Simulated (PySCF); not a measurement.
# Og¹¹⁶⁺ (oganesson, charge +116): Hartree-Fock from Schrödinger to Dirac-Coulomb-Breit

Occupied: 1s1/2. Hartree-Fock calculated with PySCF 2.14 in an even-tempered Gaussian basis (15 s from 50 bohr⁻², ratio 2.7; 14 p from 60 bohr⁻², ratio 2.7), Gaussian nucleus throughout. NR is non-relativistic, sf-X2C the spin-free one-electron X2C Hamiltonian, X2C adds the bare one-electron spin-orbit term, X2C-SNSO screens it by Boettger's factors, DC is four-component Dirac-Coulomb, and the Gaunt and Breit terms are added at first order (total energies over the DC spinors, levels after relaxing the spinors in that mean field). QED terms are absent. Levels marked empty are virtual spinors of this ion.

```csv
level (eV),NR,sf-X2C,X2C,X2C-SNSO
1s1/2,-187396.5,-244052.6,-244052.6,-244052.6
2s1/2 (empty),-46081.5,-64177.2,-64177.2,-64177.2
2p1/2 (empty),-45864.2,-51322.7,-64323.0,-64128.6
2p3/2 (empty),-45864.2,-51322.7,-48043.9,-48067.6
3s1/2 (empty),-20366.9,-26471.3,-26471.3,-26471.3
```

Where do the four-component calculations put these levels?

1s1/2: DC -244625.4, DC+Gaunt -243810.6, DC+Breit -243810.6; 2s1/2 (empty): DC -64275.5, DC+Gaunt -64167.6, DC+Breit -64181.6; 2p1/2 (empty): DC -64165.2, DC+Gaunt -63945.7, DC+Breit -63965.8; 2p3/2 (empty): DC -48095.1, DC+Gaunt -48023.7, DC+Breit -48044.3; 3s1/2 (empty): DC -26498.6, DC+Gaunt -26470.3, DC+Breit -26474.2 (eV).

```json
{"Hamiltonian": "NR", "E (hartree)": "-13846.8993", "E − E(DC) (hartree)": "4245.9325", "CPU seconds": "0.22"}
{"Hamiltonian": "sf-X2C", "E (hartree)": "-18071.6342", "E − E(DC) (hartree)": "21.1976", "CPU seconds": "0.14"}
{"Hamiltonian": "X2C", "E (hartree)": "-18071.6342", "E − E(DC) (hartree)": "21.1976", "CPU seconds": "0.14"}
{"Hamiltonian": "X2C-SNSO", "E (hartree)": "-18071.6342", "E − E(DC) (hartree)": "21.1976", "CPU seconds": "0.14"}
{"Hamiltonian": "DC", "E (hartree)": "-18092.8318", "E − E(DC) (hartree)": "0.0000", "CPU seconds": "2.2"}
{"Hamiltonian": "DC+Gaunt", "E (hartree)": "-18062.7251", "E − E(DC) (hartree)": "30.1068", "CPU seconds": "3.3"}
{"Hamiltonian": "DC+Breit", "E (hartree)": "-18062.7251", "E − E(DC) (hartree)": "30.1068", "CPU seconds": "30"}
```

Weight of the small component: 1s1/2 0.238, 2s1/2 0.0623, 2p1/2 0.0632, 2p3/2 0.0472, 3s1/2 0.0258.

The whole ladder took 37 s of wall time on 1 thread of Neoverse-V2 (shared host), launched as `OMP_NUM_THREADS=1 python relrun3.py TASK.json OUT` (a driver that calls PySCF for each Hamiltonian).

Dirac-Coulomb iterations, started from the X2C spinors:

```
with_ssss True, with_gaunt False, with_breit False
light speed = 137.03599967994
init E= -17494.0966241491
cycle= 1 E= -18092.8317178037  delta_E= -599  |g|=   11  |ddm|= 0.128
cycle= 2 E= -18092.8318131249  delta_E= -9.53e-05  |g|= 0.0151  |ddm|= 0.000286
cycle= 3 E= -18092.8318131329  delta_E= -8.07e-09  |g|= 4.07e-05  |ddm|= 1.36e-06
```
